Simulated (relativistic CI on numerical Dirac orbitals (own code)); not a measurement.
Radial Dirac CI calculation of Yb⁴⁸⁺.

Command:

```sh
python run_levels.py task.json out
```

Input:

```
atom Yb  Z=70  charge=48  electrons=22
nucleus A=174  rms_radius_fm=5.3108
hamiltonian dirac-coulomb  breit=on  qed=on  c_scale=1
orbitals kli  potential=per-configuration
slater_scale 1
correlation none
mixing on
grid step=0.0125 r_max=2.7
scf mixing=0.4 start=green max_iterations=30 tolerance=1e-05 node_fill=0.05
configurations
  [Ar] 3d4
end
```

Output:

```
SCF 1: [Ar] 3d4
 iter      energy (Ha)   residual   last orbital (Ha)
    1    -11994.362512   5.92e+00   -219.71376
    2    -12051.801547   3.44e+00   -189.90333
    3    -12080.025250   1.19e-01   -153.60265
    4    -12080.078645   6.45e-02   -154.33490
    5    -12080.089214   4.48e-04   -153.74610
    6    -12080.089219   1.15e-04   -153.74288
    7    -12080.089220   3.67e-06   -153.74149
orbital energies (Ha): 2s -489.0497  2p1/2 -472.3708  2p3/2 -433.5035  3s -182.3935  3p1/2 -175.6195  3p3/2 -166.2675  3d3/2 -155.9030  3d5/2 -153.7415
configuration averages (Ha): Dirac-Coulomb, Breit, QED
  3d4                         -12080.089220   12.906132    9.512612
levels: no., configuration, term, J, E (cm-1), weight
   1 3d4                    3P   0                0.0  0.59
   2 3d4                    5D   1           378290.1  0.59
   3 3d4                    3F   4           471206.1  0.29
   4 3d4                    5D   2           490817.1  0.39
   5 3d4                    3F   3           518868.0  0.30
   6 3d4                    5D   0           829382.6  0.66
   7 3d4                    5D   2           836939.9  0.48
   8 3d4                    3H   4           846839.4  0.40
   9 3d4                    5D   3           864630.5  0.49
  10 3d4                    3H   5           891839.1  0.68
  11 3d4                    1I   6           912433.6  0.52
  12 3d4                    3P   1           934116.5  0.42
  13 3d4                    3G   4           961754.8  0.56
  14 3d4                    3F   3           962943.0  0.45
lowest total energy -12062.876139 Ha
end: converged
```

Against the reference input this run has: iteration limit 30, SCF tolerance 1e-05. The reference run ends at -12062.876138 Ha with Breit and QED terms. The change (iteration limit 30, SCF tolerance 1e-05) leaves the energy and the levels as they were.
